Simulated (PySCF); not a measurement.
## Exercise with solution: chemical shift, span and skew from a shielding tensor

Al(F)2(Cl)(SH2) (AlClF₂H₂S), SMILES S.[F][Al]([F])[Cl] (of its parts, which are bonded in the computed structure), neutral, multiplicity 1. Atoms are numbered in the order given.

```xyz
7

Al     0.5902     0.0813     0.1375
F      1.7601    -0.6747    -0.7654
F      0.6810    -0.0747     1.7946
Cl    -0.2664     1.8477    -0.6157
S     -1.3422    -1.4736    -0.1088
H     -1.3861    -1.6739     1.2293
H     -2.2511    -0.4720    -0.0721
```

Geometry: PBE0-D3(BJ)/def2-SVP. The structure was generated by enumeration; whether it is a known compound was not checked.

GIAO shieldings from PBE/pcSseg-1 run with PySCF, non-relativistic, no solvent. The symmetric part of the tensor of F2 has the principal values 276.0, 288.5, 398.1 ppm. The same nucleus in CFCl3 has σ = 133.6 ppm at this level (PySCF, at its B3LYP-D3(BJ)/def2-TZVP geometry). Without spin–orbit terms, shifts of atoms bonded to Cl or Br come out too high.

**Question.** Work out the isotropic shielding, the ¹⁹F shift against CFCl3, the span and the skew.

**Answer.** 
σ(iso) = (σ11 + σ22 + σ33)/3 = 320.9 ppm. δ = σ(ref) − σ(iso) = 133.6 − (320.9) = -187.3 ppm.
Span Ω = σ33 − σ11 = 122.1 ppm. Skew κ = 3(σ(iso) − σ22)/Ω = 0.80. Tumbling in solution averages the tensor to δ; in a static solid the shielding alone would spread this spin-1/2 line over Ω.
